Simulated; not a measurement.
The numbers below are computed, except where a source is named.
Ionisation of the einsteinium ion Es+, [Rn] 5f11 7s1, to [Rn] 5f11 as the strength of local exchange is varied. Level of theory: scalar-relativistic Kohn-Sham, Slater X-alpha exchange (alpha = 2/3 is LDA exchange), no correlation, spin-polarised, spherical densities, point nucleus; open shells are filled with parallel spins first (spin-orbit coupling, left out, can overturn this in heavy ions) (a radial shooting solver on a logarithmic mesh with Libxc functionals).

| alpha | E(Es+) (hartree) | exchange (hartree) | IE (eV) | -e of the level emptied (eV) | <r> of it (bohr) |
|---|---|---|---|---|---|
| 0.667 | -33804.0552 | -513.7728 | 12.236 | 9.436 (7s) | 3.536 |
| 0.676 | -33811.0548 | -520.8200 | 12.293 | 9.495 (7s) | 3.529 |
| 0.928 | -34007.6680 | -719.3661 | 13.937 | 11.240 (7s) | 3.338 |
| 0.968 | -34038.9873 | -751.0984 | 14.209 | 11.530 (7s) | 3.309 |
| 0.973 | -34042.9043 | -755.0691 | 14.243 | 11.567 (7s) | 3.306 |

NIST Atomic Spectra Database: 12.2 +/- 0.4 eV (semi-empirical). The central value is not met in this range of alpha. Open shells are spherical and high-spin; term and fine-structure splittings are not resolved. Spin-orbit splitting is averaged out at the scalar-relativistic level.

Cost: 10 timed runs behind this needed 0.71 to 0.87 s of wall time each (median 0.81 s), on one thread (processor not recorded).
